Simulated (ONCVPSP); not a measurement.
Pseudopotentials across the periodic table

Generated with ld1.x 7.5 (TM, RRKJ, ultrasoft, PAW), atompaw 4.2 or ONCVPSP 4.0.1. The cutoff is in Ry: for ld1.x and atompaw files where the sum of valence levels is converged to 10 mRy in a Bessel basis, for ONCV files where the hardest occupied wave has 1 mHa per electron of residual kinetic energy. The error is the largest all-electron minus pseudo excitation energy over each file’s own test configurations (ionisations up to +4, promotions, holes and added fractions of an electron), all of which were solved. The labels leave out finer settings (local radius, basis sizes, second energies), which also bear on the numbers. Spin-polarised tests are not counted. The rows are a selection from randomly drawn settings: files with unsolved tests, undetermined cutoffs or missed reference levels are left out.

A true bound ghost makes a file unfit for plane-wave use even where its test errors are small: the radial tests pick states by their node count and pass the ghost by.

| element | potential | cutoff (Ry) | largest error (meV) | bound ghosts |
| --- | --- | --- | --- | --- |
| Co | ONCV, BLYP, fully relativistic, rc 1.80/3.25/1.75 (spd), local smoothed, core correction yes, reference 3d7 4s1.5 4p0.5, qcut 3.8/3/7.2, projectors 3/2/3 | 60 | +50 | s |
| Zn | ONCV, PBEsol, scalar-relativistic, rc 1.15/0.85/1.20 (spd), local smoothed, core correction no, reference 3s2 3p6 3d10 4s0.5, qcut 12.1/12.8/11.9, projectors 2/1/3 | 120 | +85 | none |
| Se | ONCV, PBE, scalar-relativistic, rc 1.05/1.00/0.55 (spd), local smoothed, core correction yes, reference 3s2 3p6 3d10 4s2 4p4, qcut 9.2/16.1/20.4, projectors 2/3/1 | 972 | -4.0 | none |
| Sr | ONCV, PBE, scalar-relativistic, rc 1.85/2.55/2.15 (spd), local smoothed, core correction yes, reference 4s2 4p6 5s1, qcut 5/6.3/5.1, projectors 2/2/1 | 22 | -0.9 | none |
| Pd | ONCV, PBE, scalar-relativistic, rc 1.45/1.25/1.85 (spd), local smoothed, core correction no, reference 4s2 4p6 4d8.5, qcut 7.8/12.8/10.1, projectors 2/2/2 | 97 | +1.4 | none |
| Ba | ONCV, PBE, fully relativistic, rc 2.75/2.45/2.10 (spd), local smoothed, core correction yes, reference 5s2 5p6 6s1, qcut 5.1/6.5/3.8, projectors 2/2/2 | 23 | -0.7 | none |
| Hg | ONCV, PBE, scalar-relativistic, rc 1.70/1.25/1.75/0.45 (spdf), local smoothed, core correction no, reference 4f14 5s2 5p6 5d10 6s2, qcut 5.4/8.6/10.2/21.5, projectors 2/2/3/2 | 4153 | -397 | s, p, d |
| Np | ONCV, PBE, non-relativistic, rc 3.20/2.75/3.20/1.35 (spdf), local smoothed, core correction no, reference 5f5 6s2 6p6 7s2, qcut 4.6/6/3.2/12, projectors 2/2/2/1 | 116 | -30 | s, p |

**Question.** Fill in the row for Ra: ONCV, BLYP, scalar-relativistic, rc 2.80/2.65/2.60 (spd), local d, core correction yes, reference 6s2 6p6 7s1.5, qcut 3.7/5.5/4, projectors 2/2/0.

**Answer.** cutoff 18 Ry, largest error -5.3 meV, bound ghosts: none.

Timing: 9 timed runs behind this took 3.5 to 11 s of wall time each (median 5.6 s), on one thread (processor not recorded).
